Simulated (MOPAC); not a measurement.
MOPAC input (AM1):

```
AM1 FORCE THERMO(298,298) PRECISE LET UHF MS=0.5 GEO-OK AUX(PRECISION=9) THREADS=1
BeF

Be    0.00000000 1    0.00000000 1   -0.93859014 1
F     0.00000000 1    0.00000000 1    0.41052558 1
```

From the last part of the output:

```
     F    2   4.562935   4.562905

          HEAT OF FORMATION =     -43.011005 KCALS/MOLE

          ZERO POINT ENERGY       1.609 KCAL/MOL

           NORMAL COORDINATE ANALYSIS (Total motion = 1 Angstrom)

   Root No.       1

                 1 Sig

                1125.6

           1    0.6783
           2   -0.0000
           3   -0.0000
           4   -0.3217
           5    0.0000
           6    0.0000

           MASS-WEIGHTED COORDINATE ANALYSIS (NORMAL COORDINATES)

   Root No.       1

                 1 Sig

                1125.6

           1    0.8236
           2   -0.0000
           3   -0.0000
           4   -0.5672
           5    0.0000
           6    0.0000

          DESCRIPTION OF VIBRATIONS

 VIBRATION          1    1Sig        ATOM PAIR     ENERGY CONTRIBUTION    RADIAL
 FREQUENCY          1125.60         Be1 -- F 2        +100.0% (100.0%)    100.0%
 TRANSITION DIPOLE   3.0539
 TRAVEL (Ang.)       0.0990
 REDUCED MASS        6.1126
 EFFECTIVE MASS     11.8235
 FORCE CONSTANT      4.5629

      SYMMETRY NUMBER FOR POINT-GROUP C*v =  1

          SYSTEM IS A GROUND STATE

 BeF

          MOLECULE IS LINEAR

          THERE ARE  1 GENUINE VIBRATIONS IN THIS SYSTEM
          THIS THERMODYNAMICS CALCULATION IS LIMITED TO
          MOLECULES WHICH HAVE NO INTERNAL ROTATIONS

                    CALCULATED THERMODYNAMIC PROPERTIES
                                          *
   TEMP. (K)   PARTITION FUNCTION   H.O.F.    ENTHALPY  HEAT CAPACITY ENTROPY
                                   KCAL/MOL   CAL/MOLE    CAL/K/MOL  CAL/K/MOL

 298.00  VIB.     0.1004D+01                    14.1037     0.2583     0.0560
         ROT.     0.1367D+03                   592.1869     1.9872    11.7598
         INT.     0.1373D+03                   606.2906     2.2455    11.8158
         TRA.     0.1433D+27                  1480.4672     4.9680    35.9224
         TOT.                      -43.011    2086.7578     7.2135    47.7382

   *: NOTE: HEATS OF FORMATION ARE RELATIVE TO THE
            ELEMENTS IN THEIR STANDARD STATE AT 298K
              (=  Standard Enthalpy of Formation).

            Hvib:  Zero-point energy is not included.
                   frequencies of less than zero cm-1 are not included.
            Hrot = (3/2)RT
            Htra = (3/2)RT + pV = (5/2)RT

            Heat capacity is Cp, not Cv

          For more information, see: HTTP://OpenMOPAC.net/Manual/thermochemistry.html

           FORCE CONSTANT IN CARTESIAN COORDINATES (Millidynes/A)

    ATOM   CHEMICAL       X               Y               Z
   NUMBER   SYMBOL  FORCE CONSTANT  FORCE CONSTANT  FORCE CONSTANT

      1      Be        4.562934        0.000788        0.000788
      2       F        4.562935        0.000788        0.000788

 **********************
 *                    *
 * JOB ENDED NORMALLY *
 *                    *
 **********************

 == MOPAC DONE ==
```
